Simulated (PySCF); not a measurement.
Isomers of C6H5NOS, one GFN2-xTB conformer each. Single-point energies are computed at PBE0/pcSseg-1 (PySCF, gas phase, no added dispersion term), electronic only.

Question: Rank them by PBE0/pcSseg-1 energy, lowest first (kcal/mol).
A. `[O:1]=[S:2]=[N:3][c:4]1[cH:5][cH:6][cH:7][cH:8][cH:9]1` with S2–N3–C4–C5 179°
B. `[CH2:1]=[N:2][c:3]1[cH:4][s:5][cH:6][cH:7][c:8]1=[O:9]` with C1–N2–C3–C4 -136°

Answer: A (0.0), B (1.9).

Neighbours under 2.5 kcal/mol apart (O=S=Nc1ccccc1 and C=Nc1csccc1=O) can change places with a better method, another conformer or zero-point energy. GFN2-xTB itself gives, in the same order: 0.0, 24.9. Both levels put the same isomer lowest.

Which frontier levels, dipoles and rotational constants go with these structures?

```tsv
SMILES	HOMO (eV, PBE0/pcSseg-1)	LUMO (eV)	dipole (D)	A, B, C (MHz)
O=S=Nc1ccccc1	-7.17	-2.83	2.31	4118, 858.9, 710.7
C=Nc1csccc1=O	-6.37	-1.68	2.72	2801, 1174, 839.4
```

As an exercise, what shares would exp(−E/RT) give at 298.15 K from these electronic energies alone (no entropy, no degeneracies)?

RT = 0.592 kcal/mol: O=S=Nc1ccccc1 95.9 %, C=Nc1csccc1=O 4.1 %.

Of two timed runs behind this (PBE0/pcSseg-1 NMR shielding; inputs of 14 atoms), the shorter took 25 s of wall time and the longer 30 s, on one thread of Arm Neoverse V1 (where recorded). Some hosts were shared with other jobs.
